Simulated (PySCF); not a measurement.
C2H5BrSi. Atoms are numbered in the order given.

```xyz
9

Si     0.0028    -0.8453     0.6285
Br    -0.9958     0.6809    -0.6920
C      1.8451    -0.7986     0.3649
C      2.7058    -0.4707     1.3389
H     -0.3083    -0.5150     2.0447
H     -0.5778    -2.1639     0.2588
H      2.2404    -1.0475    -0.6284
H      3.7893    -0.4514     1.1764
H      2.3660    -0.2046     2.3464
```
Charge 0, spin multiplicity 1.

The structure is a stationary point at B3LYP-D3(BJ)/def2-SVP. One conformer was computed; it need not be the lowest.

Computed with CAM-B3LYP/def2-TZVP (PySCF).

ESP charges are fitted to the potential on shells at 1.4 to 2.0 van der Waals radii. Atomic charges (e):

```
atom  ESP fit    IAO  meta-Löwdin
----  -------  -----  -----------
Si1      0.13   0.79         0.68
Br2     -0.15  -0.29        -0.29
C3      -0.13  -0.44        -0.36
C4      -0.36  -0.25        -0.20
H5       0.00  -0.13        -0.10
H6       0.00  -0.13        -0.10
H7       0.15   0.16         0.13
H8       0.17   0.15         0.12
H9       0.19   0.15         0.12
```

Give the Mayer and Wiberg (Löwdin basis) orders of the bonds. (The exact figures need the calculation; the answer reports its results.)


```
bond     Mayer  Wiberg
-------  -----  ------
Si1–Br2   1.12    1.70
Si1–C3    0.99    1.16
C3–C4     1.87    2.21
Si1–H5    0.95    0.93
Si1–H6    0.95    0.93
C3–H7     0.94    0.84
C4–H8     0.96    0.89
C4–H9     0.96    0.89
```
